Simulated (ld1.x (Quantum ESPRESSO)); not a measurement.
**selenium ultrasoft: all-electron and pseudo phase curves**

selenium, ultrasoft, made with ld1.x (Quantum ESPRESSO) 7.5 (LDA (PZ), non-relativistic). Core [Ar] 3d10, reference 4s2 4p4. Waves: 4s (bound): rcut 1.30, rcutus 1.65 bohr; 4s channel at 2.05 Ry: rcut 1.30, rcutus 1.65 bohr; 4p (bound): rcut 1.25, rcutus 1.35 bohr; 4p channel at 0.45 Ry: rcut 1.25, rcutus 1.35 bohr. Local part: all-electron potential smoothed inside 1.15 bohr (lloc = -2). Core correction: none. Augmentation charge: PSQ, inside the norm-conserving radii.

The phase is arctan(r·u′/u) with u = r·R(r), unwrapped; energies in Ry, scanned from -3 to 5 Ry. A pole is an energy at which the radial function vanishes at the test radius. The pseudo phase is shifted by a multiple of π to meet the all-electron one at the reference energy, and phase errors are pseudo minus all-electron; the curves can meet again beyond the range given. Levels narrower than the energy grid can be missing from the lists of poles.

```
channel  radius (bohr)  reference energy (Ry)  poles, all-electron  poles, pseudo  unbroken range about the reference energy with phases within 0.05 rad  phase error 1 Ry above the reference energy (rad)
      s           1.81                  -1.24                 2.30           2.30                                                        the whole range                                             -0.000
      p           1.81                  -0.49                 3.95    -2.47, 3.98                                                             above -2.4                                             +0.000
```

Note: ghost state, extra bound levels that the all-electron valence spectrum of the same l lacks: p at -33.6 eV. A true bound ghost makes a file unfit for plane-wave use.

Phases in the p channel:

| E (Ry) | all-electron | pseudo |
| --- | --- | --- |
| -3.00 | 1.141 | 4.278 |
| -2.76 | 1.112 | 4.246 |
| -2.52 | 1.077 | 4.182 |
| -2.28 | 1.035 | 1.043 |
| -2.04 | 0.983 | 0.986 |
| -1.80 | 0.918 | 0.919 |
| -1.56 | 0.835 | 0.836 |
| -1.32 | 0.726 | 0.726 |
| -1.08 | 0.581 | 0.581 |
| -0.84 | 0.389 | 0.389 |
| -0.60 | 0.143 | 0.143 |
| -0.36 | -0.142 | -0.142 |
| -0.12 | -0.428 | -0.428 |
| 0.12 | -0.675 | -0.675 |
| 0.36 | -0.868 | -0.868 |
| 0.60 | -1.013 | -1.013 |
| 0.84 | -1.123 | -1.123 |
| 1.08 | -1.207 | -1.207 |
| 1.32 | -1.273 | -1.272 |
| 1.56 | -1.325 | -1.325 |
| 1.80 | -1.369 | -1.368 |
| 2.04 | -1.405 | -1.405 |
| 2.28 | -1.435 | -1.435 |
| 2.52 | -1.462 | -1.461 |
| 2.76 | -1.485 | -1.484 |
| 3.00 | -1.506 | -1.505 |
| 3.24 | -1.524 | -1.523 |
| 3.48 | -1.541 | -1.540 |
| 3.72 | -1.557 | -1.555 |
| 3.96 | -1.571 | -1.569 |
| 4.20 | -1.585 | -1.583 |
| 4.44 | -1.598 | -1.595 |
| 4.68 | -1.610 | -1.607 |
| 4.92 | -1.622 | -1.618 |

The run behind this needed 0.85 s of wall time on one thread (processor not recorded).
